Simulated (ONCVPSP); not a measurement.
## Sn: ONCV pseudisation with LDA (Perdew-Wang 92), scalar-relativistic reference atom.

| Item | Value |
| --- | --- |
| Element | Sn |
| Generator | ONCVPSP 4.0.1 |
| Type | optimised norm-conserving Vanderbilt (ONCV) |
| Functional | LDA (Perdew-Wang 92) |
| Relativity | scalar-relativistic |
| Frozen core | [Kr] 4d10 |
| Valence charge | 4 |
| Reference configuration | 5s2 5p2 |
| Partial waves | 5s: rc 1.55 bohr, ncon 3, nbas 5, qcut 4.6 1/bohr, 1 projector; 5p: rc 1.90 bohr, ncon 5, nbas 10, qcut 4.7 1/bohr, 2 projectors, debl 2.5 Ha; d scattering state at 0.13 Ha: rc 1.60 bohr, ncon 5, nbas 10, qcut 6.3 1/bohr, 2 projectors, debl 2.4 Ha |
| Local potential | polynomial inside 1.25 bohr (lpopt 3, dvloc0 0 Ha) |
| Core correction | polynomial model core, fcfact 0.7 |

(1) Does the generator finish with these settings?

## Answers

(1) No. ONCVPSP 4.0.1 stopped with "ERROR pspot: first pseudo wave function has node, program will stop": the optimised pseudo-wave of the first projector has a node, so the radial equation cannot be inverted for a potential. It happened in the s channel.

Run time: the ONCVPSP run behind this lasted 0.15 s of wall time on one thread (processor not recorded).
